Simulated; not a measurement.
Basis-set extrapolation for C4H5F3, SMILES `FC1CC(F)(F)C1` (PBE0-D4/def2-TZVP geometry, frozen core, the Gaussian-basis code of the program). Multiplicity 1, RHF reference.

```
                      def2-TZVPP   def2-QZVPP
                 HF  -452.866899  -452.886331
    MP2 correlation    -1.398378    -1.513442
CCSD(T) correlation    -1.479545      not run
```

Energies in hartree. Use E(X) = E(∞) + A·exp(−7.88·√X) for Hartree–Fock and E(X) = E(∞) + B·X^(−2.97) for correlation, with X = 3 and 4, and add CCSD(T) minus MP2 of the smaller set to the MP2 limit.

Q: What is the CCSD(T) energy at the basis-set limit?

A: HF limit: -452.886331 + (-0.019432) × 0.13774 = -452.88901. MP2 limit: -1.513442 + (-0.115064) × 0.74074 = -1.59867. Higher-order term: -1.479545 − (-1.398378) = -0.08117. Total: -454.56885 hartree, 6.05 eV below CCSD(T)/def2-TZVPP.

Wall-clock times of runs on this molecule (12 atoms): PBE0-D4/def2-TZVPP single point, 3.9 s; CCSD(T)/def2-TZVPP single point, 5.8 min. They ran on 4 threads of Intel Xeon Platinum 8259CL. The hosts were shared with other jobs. The program was a development build.
